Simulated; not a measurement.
`SS[SiH]1CO1` and `C[SiH]1CO1` differ in one atom or group.

PBE0-D4/def2-TZVP geometries, multiplicity 1. Each molecule was computed in one conformer, which needn't be the lowest.

```json
{"property": "HOMO–LUMO gap (ωB97M-V/def2-TZVPP) / eV", "`SS[SiH]1CO1`": "10.08"}
{"property": "HOMO energy (PBE0/def2-TZVPP) / eV", "`SS[SiH]1CO1`": "-7.35"}
{"property": "LUMO energy (PBE0/def2-TZVPP) / eV", "`SS[SiH]1CO1`": "-1.49"}
{"property": "zero-point energy (PBE0-D4/def2-TZVP) / kJ/mol", "`SS[SiH]1CO1`": "134.4"}
{"property": "HOMO energy (B3LYP/def2-TZVPP) / eV", "`SS[SiH]1CO1`": "-7.12"}
{"property": "size of the dipole moment (B3LYP/def2-TZVPP) / D", "`SS[SiH]1CO1`": "0.76"}
```

What does the change do to each property? (Best estimate.)

The program gave:
```tsv
property	`C[SiH]1CO1`	shift
HOMO–LUMO gap (ωB97M-V/def2-TZVPP) / eV	11.47	1.39
HOMO energy (PBE0/def2-TZVPP) / eV	-7.36	-0.01
LUMO energy (PBE0/def2-TZVPP) / eV	0.12	1.61
zero-point energy (PBE0-D4/def2-TZVP) / kJ/mol	199.1	64.7
HOMO energy (B3LYP/def2-TZVPP) / eV	-7.15	-0.03
size of the dipole moment (B3LYP/def2-TZVPP) / D	2.34	1.58
```

The zero-point energy changes by 64.7 kJ/mol with +3 modes. Dipoles are sizes alone; their direction can turn.

B3LYP here is the variant with VWN-RPA as its local correlation; programs differ in this.

Positive LUMOs are unbound, so they and the gaps depend on the basis.

Wall-clock times of runs on species here (9 to 10 atoms): PBE0-D4/def2-TZVPP single point (2 runs), 3.1 to 4.3 s each; B97M-V/def2-TZVPP single point (2 runs), 12 s each; PBE0-D4/def2-TZVP relaxation (2 runs), 23 to 49 s each; PBE0-D4/def2-TZVP vibrational analysis (2 runs), 2.3 to 2.8 min each. They ran on 2 to 4 threads of Arm Neoverse V2 (where recorded). Some hosts were shared, so the times are rough. The program was a development build.
